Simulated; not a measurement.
Results of a calculation; reference values are marked as such.
All-electron atom: N4+ in 2s1 3s2 (not the ground configuration).

Level of theory: non-relativistic Kohn-Sham, LDA (Slater exchange, Perdew-Zunger correlation), spin-polarised, spherical densities, point nucleus; open shells are filled with parallel spins first (a radial shooting solver on a logarithmic mesh with Libxc functionals).

Energy parts (eV):
| part | energy |
|---|---|
| total | -275.441 |
| kinetic | 273.578 |
| electron-nucleus | -586.552 |
| Hartree | 66.018 |
| exchange-correlation | -28.486 |

Orbitals (lengths in bohr, moments of r in powers of bohr):
orbital,occ.,eigenvalue (eV),<1/r>
2s up,1,-128.4506,1.717
2s down,0,-121.3473,1.689
3s up,1,-45.4376,0.6865
3s down,1,-44.4093,0.6760

The highest occupied level is 3s down at -44.409 eV. The configuration is held as typed, so some empty levels lie below it. Spin moment in Bohr magnetons: 1. Summed over all electrons, <r^2> = 11.30 bohr^2, which gives a Langevin (diamagnetic) susceptibility term of -8.95 x 10^-6 cm^3/mol. The electron density at the nucleus is 19.31 e/bohr^3.

Time and hardware: the calculation behind this took 0.06 s (wall time) on one thread (processor not recorded).
